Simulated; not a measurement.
Results of a calculation; reference values are marked as such.
Sb3+, configuration [Ar] 3d10 4s2 4p5 4d10 5s2 6s1 (not the ground configuration).

Code: a radial shooting solver on a logarithmic mesh with Libxc functionals. Model: scalar-relativistic Kohn-Sham, OLYP, spin-polarised, spherical densities, finite nucleus; open shells are filled with parallel spins first (spin-orbit coupling, left out, can overturn this in heavy ions); Fermi nuclear charge, rms radius 4.6802 fm.

Energy parts (Ry):
| part | energy |
|---|---|
| total | -12955.20223 |
| kinetic | 13549.48220 |
| electron-nucleus | -31180.06820 |
| Hartree | 5017.69692 |
| exchange-correlation | -342.31315 |

Orbitals (lengths in bohr, moments of r in powers of bohr):
\begin{tabular}{lrrrrr}
orbital & occ. & eigenvalue (Ry) & <1/r> & <r^2> & <r^4> \\ \hline
1s up & 1 & -2230.638 & 54.31 & 0.001094 & 3.127e-06 \\
1s down & 1 & -2230.613 & 54.31 & 0.001094 & 3.127e-06 \\
2s up & 1 & -342.6320 & 12.41 & 0.01773 & 0.0005396 \\
2s down & 1 & -342.6150 & 12.41 & 0.01773 & 0.0005395 \\
2p up & 3 & -308.0293 & 11.92 & 0.01400 & 0.0003886 \\
2p down & 3 & -308.0033 & 11.92 & 0.01400 & 0.0003886 \\
3s up & 1 & -69.93900 & 4.426 & 0.1247 & 0.02370 \\
3s down & 1 & -69.91500 & 4.426 & 0.1247 & 0.02367 \\
3p up & 3 & -58.65356 & 4.213 & 0.1251 & 0.02498 \\
3p down & 3 & -58.62577 & 4.213 & 0.1251 & 0.02495 \\
3d up & 5 & -41.44656 & 3.982 & 0.1102 & 0.02232 \\
3d down & 5 & -41.41801 & 3.983 & 0.1101 & 0.02227 \\
4s up & 1 & -14.20747 & 1.773 & 0.6947 & 0.7102 \\
4s down & 1 & -14.10388 & 1.771 & 0.6963 & 0.7144 \\
4p up & 3 & -10.71315 & 1.622 & 0.8048 & 0.9848 \\
4p down & 2 & -10.61527 & 1.619 & 0.8079 & 0.9939 \\
4d up & 5 & -5.58417 & 1.347 & 1.124 & 2.129 \\
4d down & 5 & -5.50163 & 1.341 & 1.136 & 2.185 \\
5s up & 1 & -3.29305 & 0.6884 & 4.079 & 24.38 \\
5s down & 1 & -3.28631 & 0.6815 & 4.144 & 25.05 \\
6s up & 1 & -1.38842 & 0.3210 & 17.78 & 427.9 \\
\end{tabular}

The highest occupied level is 6s up at -18.890 eV. The spin density at the nucleus is 19.73 e/bohr^3 (1s -1.50, 2s 0.28, 3s 0.23, 4s 1.11, 5s 1.77, 6s 17.84). Spin moment in Bohr magnetons: 2. Summed over all electrons, <r^2> = 44.95 bohr^2, which gives a Langevin (diamagnetic) susceptibility term of -35.6 x 10^-6 cm^3/mol.

The calculation behind this took 0.2 s on one thread (processor not recorded).
